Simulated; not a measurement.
Fl, configuration [Rn] 5f14 6d9 7s2 7p3 (a chosen configuration; the ground configuration is not known).

All-electron calculation, Dirac Kohn-Sham, BLYP, spin-unpolarised, spherical densities, point nucleus; open shells fill j = l - 1/2 first. Program: a radial shooting solver on a logarithmic mesh with Libxc functionals.

Energy parts (hartree):
part                        energy
total                  -49963.2005
kinetic                 75276.7954
electron-nucleus      -142125.5734
Hartree                 17621.4476
exchange-correlation     -735.8701

Orbitals (lengths in bohr, moments of r in powers of bohr; r(max) is where P^2 peaks; r(90%) holds 90 % of the orbital's charge):
orbital	occ.	eigenvalue (hartree)	<r>	r(max)	r(90%)	<r^2>
1s1/2	2	-7459.866	0.009360	0.004909	0.0180	0.0001293
2s1/2	2	-1530.448	0.03848	0.03308	0.0626	0.001835
2p1/2	2	-1481.798	0.02982	0.02135	0.0527	0.001181
2p3/2	4	-1036.762	0.04370	0.03385	0.0713	0.002336
3s1/2	2	-411.4265	0.1026	0.09591	0.153	0.01225
3p1/2	2	-390.2154	0.09505	0.08735	0.146	0.01073
3p3/2	4	-282.1545	0.1198	0.1115	0.180	0.01675
3d3/2	4	-253.2596	0.1020	0.08413	0.159	0.01223
3d5/2	6	-235.4175	0.1086	0.08991	0.167	0.01373
4s1/2	2	-118.6213	0.2206	0.2129	0.317	0.05522
4p1/2	2	-108.6938	0.2167	0.2078	0.315	0.05375
4p3/2	4	-77.72348	0.2616	0.2518	0.377	0.07785
4d3/2	4	-63.61595	0.2528	0.2378	0.373	0.07363
4d5/2	6	-58.76794	0.2644	0.2489	0.389	0.08035
4f5/2	6	-40.27747	0.2435	0.2028	0.370	0.06835
4f7/2	8	-38.84292	0.2489	0.2075	0.377	0.07128
5s1/2	2	-31.43068	0.4354	0.4235	0.613	0.2124
5p1/2	2	-27.06146	0.4430	0.4281	0.628	0.2209
5p3/2	4	-18.07697	0.5304	0.5101	0.750	0.3158
5d3/2	4	-12.10246	0.5585	0.5256	0.804	0.3535
5d5/2	6	-10.86064	0.5839	0.5481	0.840	0.3860
6s1/2	2	-6.06765	0.8800	0.8331	1.24	0.8624
6p1/2	2	-4.47904	0.9374	0.8741	1.33	0.9822
5f5/2	6	-3.77560	0.6668	0.5842	0.999	0.5153
5f7/2	8	-3.50493	0.6826	0.5963	1.02	0.5400
6p3/2	4	-2.51764	1.163	1.066	1.65	1.513
6d3/2	4	-0.76329	1.470	1.251	2.18	2.474
6d5/2	5	-0.59963	1.579	1.325	2.35	2.865
7s1/2	2	-0.59333	2.131	1.862	3.08	5.114
7p1/2	2	-0.25606	2.644	2.173	3.96	8.033
7p3/2	1	-0.09363	3.910	3.043	6.03	17.91

The highest occupied level is 7p3/2 at -2.548 eV. The density falls to 0.001 e/bohr^3 at r = 4.76 bohr. Summed over all electrons, <r^2> = 93.98 bohr^2, which gives a Langevin (diamagnetic) susceptibility term of -74.4 x 10^-6 cm^3/mol.

Timing: the run behind this took 0.23 s (wall time) on one thread (processor not recorded).
